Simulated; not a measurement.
Exchange energies: the exact (Fock) value of the Kohn-Sham orbitals and density-functional approximations, as 100 (|E| - |E exact|)/|E exact|, negative where the magnitude is too small. Species: Mg [Ne] 3s2; Ra2+ [Rn]; Ca+ [Ar] 4s1; Rf4+ [Rn] 5f14. Method: non-relativistic Kohn-Sham, PBE, spin-polarised, spherical densities, point nucleus; computed with a radial shooting solver on a logarithmic mesh with Libxc functionals. Every spin shell is full or empty, so the densities are truly spherical. Functionals are evaluated on that one density, not self-consistently.

functional             Mg      Ra2+       Ca+      Rf4+
exact (hartree)  -15.9554  -401.108  -35.0803  -527.127
LDA                 -8.53     -3.69     -7.39     -3.36
B88                 +0.16     +0.02     0.00     +0.07
PBEsol              -3.58     -1.78     -3.28     -1.60
PW91                +0.04     0.00     -0.09     +0.05
PW86                +0.83     -0.47     +0.41     -0.46
OPTX                +0.08     +1.95     +0.15     +2.22
WC                  -1.60     -0.64     -1.44     -0.54
SOGGA               -3.63     -1.78     -3.31     -1.61
B86b                +0.30     -0.05     +0.08     -0.01
TPSS                +0.46     -0.49     +0.16     -0.47
revTPSS             -0.16     -0.94     -0.56     -0.87
r2SCAN              +0.15     -0.23     -0.01     -0.23
MS2                 +0.36     -0.71     0.00     -0.67
TASK                -2.91     -1.78     -3.00     -1.61

Cost: 4 timed runs behind this needed 0.15 to 0.36 s of wall time each, on one thread (processor not recorded).
